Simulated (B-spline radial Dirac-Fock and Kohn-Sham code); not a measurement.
## Ionisation of each subshell: Fm⁴³⁺

System: fermium as Fm⁴³⁺, [Kr] 4d10 4f11; nuclear rms radius 5.8852 fm (A = 257).

The computed values come from a radial atomic solver: relaxed Dirac-Fock hole states (ΔSCF) with Breit and QED corrections and a finite nucleus. No correlation. Energies are counted from the vacuum level.

All terms are in eV, carry their sign (relaxation lowers the binding energy) and add up to the binding energy; ⟨r⟩ is the mean radius of the orbital in the initial state.

| subshell | −ε (Koopmans) | relaxation | Gaunt | retardation | self-energy | vacuum polarisation | binding energy | ⟨r⟩ (bohr) |
| --- | --- | --- | --- | --- | --- | --- | --- | --- |
| 1s | 144738.8 | -89.09 | -713.79 | 69.37 | -484.03 | 137.69 | 143659.0 | 0.012 |
| 2s | 29488.9 | -44.71 | -91.99 | 7.46 | -84.27 | 23.49 | 29298.9 | 0.049 |
| 2p1/2 | 28559.0 | -51.01 | -153.39 | 13.50 | -11.39 | 3.80 | 28360.5 | 0.040 |
| 2p3/2 | 22701.7 | -43.29 | -92.78 | 23.16 | -8.00 | -0.62 | 22580.2 | 0.051 |
| 3s | 8937.4 | -18.43 | -19.95 | 1.75 | -20.01 | 5.63 | 8886.4 | 0.129 |
| 3p1/2 | 8513.4 | -20.05 | -32.28 | 2.33 | -3.33 | 1.03 | 8461.1 | 0.121 |
| 3p3/2 | 7112.9 | -16.40 | -19.29 | 5.00 | -2.31 | -0.18 | 7079.8 | 0.140 |
| 3d3/2 | 6462.4 | -19.83 | -14.87 | 1.57 | 1.03 | -0.21 | 6430.1 | 0.121 |
| 3d5/2 | 6194.5 | -18.65 | -10.82 | 1.70 | 0.37 | -0.19 | 6166.9 | 0.126 |
| 4s | 3540.3 | -3.85 | -5.82 | 0.58 | -5.82 | 1.64 | 3527.0 | 0.274 |
| 4p1/2 | 3342.7 | -4.10 | -9.06 | 0.70 | -0.95 | 0.31 | 3329.6 | 0.270 |
| 4p3/2 | 2937.1 | -2.96 | -5.24 | 1.46 | -0.67 | -0.05 | 2929.6 | 0.304 |
| 4d3/2 | 2627.5 | -3.37 | -3.66 | 0.41 | 0.26 | -0.06 | 2621.1 | 0.295 |
| 4d5/2 | 2552.9 | -3.02 | -2.58 | 0.46 | 0.08 | -0.05 | 2547.8 | 0.304 |
| 4f | 2149.9 | -3.77 | -0.89 | 0.10 | 0.20 | -0.04 | 2145.5 | 0.285 |

For the deepest level, K (1s), the Breit terms make up -0.449 % of the binding energy, QED -0.241 % and orbital relaxation -0.062 %.

Spin-orbit splittings: 2p 5780.4 eV, 3p 1381.3 eV, 3d 263.1 eV, 4p 400.0 eV, 4d 73.30 eV.

Going to the tabulated ground configuration of the next ion removes an electron from N6,7 (4f), computed at 2145.5 eV. NIST lists 2030 ± 100 eV as the ionisation energy of this species (theoretical), -115.49 eV from the computed value. Where a p, d or f shell is open in either ion the computed value averages over both j values and all terms, while the table refers to the lowest levels; that difference holds spin-orbit splitting (largest in heavy or highly charged ions), term energies where several electrons share open shells, and correlation, and it can reach 10 % or more.
